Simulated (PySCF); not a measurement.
## Inner-shell spinors of the heavy atoms in `N(=C)/C=C\Br`, C3H4BrN

Atom-mapped SMILES (the numbers label the heavy atoms): `[CH2:1]=[N:2]/[CH:3]=[CH:4]\[Br:5]` (H(Xn): hydrogen on atom n). Ha(C1) is cis to C3; Hb(C1) is trans to C3.

Level of theory for the core levels: PBE0/pcJ-1 (dyall-v2z on Br), no solvent, Gaussian nuclear model, structure from PBE0-D3(BJ)/def2-SVP (PySCF 2.14 with density-fitted X2C routines).

Spinor energies are not binding energies: they lack relaxation and carry the functional's self-interaction error, while the splittings of deep shells compare well with spectra.

Question: List the spinor energies −ε of Br5 between 25 eV and 9 keV with their spin–orbit splittings (two-component X2C with spin–orbit coupling (screened-nuclear two-electron part)).

Answer: 
```json
{"shell": "2s", "−ε (eV)": "1754.0", "splitting (eV)": ""}
{"shell": "2p1/2", "−ε (eV)": "1577.6", "splitting (eV)": "47.35"}
{"shell": "2p3/2", "−ε (eV)": "1530.3", "splitting (eV)": ""}
{"shell": "3s", "−ε (eV)": "247.03", "splitting (eV)": ""}
{"shell": "3p1/2", "−ε (eV)": "185.32", "splitting (eV)": "6.94"}
{"shell": "3p3/2", "−ε (eV)": "178.38", "splitting (eV)": ""}
{"shell": "3d3/2", "−ε (eV)": "71.40", "splitting (eV)": "1.09"}
{"shell": "3d5/2", "−ε (eV)": "70.30", "splitting (eV)": ""}
```

Question: What binding energies does ΔSCF with one localised hole give?

Answer: 
```tsv
atom	line	binding energy (eV)	−ε less binding energy (eV)	partner line (eV)
Br5	3d5/2	75.87	-5.56	3d3/2 76.96
```

−ε falls short of the binding energy where the functional's self-interaction lifts the orbital by more than relaxation lowers the ion. The partner line adds the orbital splitting. Absolute values are off by a few eV, shifts between compounds are better.

The PySCF run behind this (9 atoms in its input) needed 62 s of wall time on one thread of Arm Neoverse V1, with a peak memory of 1.1 GiB. The host was shared, so the time is rough.
